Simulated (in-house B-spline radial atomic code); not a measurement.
Whole-atom quantities along the 100-electron series, configuration [Rn] 5f14. Computed with a B-spline radial code for spherical atoms: non-relativistic Hartree-Fock, average of the configuration, point nuclei.

For ions that NIST doesn't list, the configuration is carried over from the isoelectronic series.

This level leaves out relativity, spin-orbit splitting included, which matters for heavy ions.

```tsv
ion	Z	E/Z² (Eh)	Σ<r²> (bohr²)	n(0)/Z³ (bohr⁻³)	Lamb diamagnetic shielding (ppm)	repulsion over attraction
No2+	102	-3.1516	53.229	0.72416	13540.5	0.15718
Lr3+	103	-3.163	48.82	0.7244	13713.1	0.15658
Rf4+	104	-3.1744	45.17	0.72464	13885.3	0.15594
Db5+	105	-3.1856	42.071	0.72487	14057.2	0.15526
Sg6+	106	-3.1967	39.391	0.72511	14228.7	0.15457
Bh7+	107	?	?	?	?	?
Hs8+	108	-3.2185	34.954	0.72557	14571.1	0.15312
Mt9+	109	-3.2292	33.086	0.72579	14742	0.15237
Ds10+	110	?	?	?	?	?
Rg11+	111	-3.2503	29.871	0.72623	15083.3	0.15085
Cn12+	112	?	?	?	?	?
Fl14+	114	-3.2809	26.011	0.72688	15594.4	0.14852
Mc15+	115	-3.2909	24.918	0.72709	15764.5	0.14774
Lv16+	116	-3.3008	23.905	0.7273	15934.6	0.14696
Ts17+	117	-3.3105	22.961	0.7275	16104.6	0.14617
Og18+	118	-3.3201	22.08	0.7277	16274.5	0.14539
```

Task: Fill in the row of Bh7+.

Result: E/Z² (Eh): -3.2076; Σ<r²> (bohr²): 37.04; n(0)/Z³ (bohr⁻³): 0.72534; Lamb diamagnetic shielding (ppm): 14400; repulsion over attraction: 0.15385.

Task: Fill in the row of Ds10+.

Result: E/Z² (Eh): -3.2398; Σ<r²> (bohr²): 31.401; n(0)/Z³ (bohr⁻³): 0.72601; Lamb diamagnetic shielding (ppm): 14912.7; repulsion over attraction: 0.15162.

Task: Fill in the row of Cn12+.

Result: E/Z² (Eh): -3.2606; Σ<r²> (bohr²): 28.474; n(0)/Z³ (bohr⁻³): 0.72645; Lamb diamagnetic shielding (ppm): 15253.8; repulsion over attraction: 0.15008.

Task: With what power of Z does the column «Σ<r²> (bohr²)» change over this range?

Result: A fit of the logarithm of its size against log Z from Z = 102 to 118 has slope -5.89. Unscreened non-relativistic hydrogenic orbitals would give -2.

Time and hardware: 16 timed runs behind this took 0.08 to 0.18 s of wall time each (median 0.14 s), on one thread (processor not recorded).
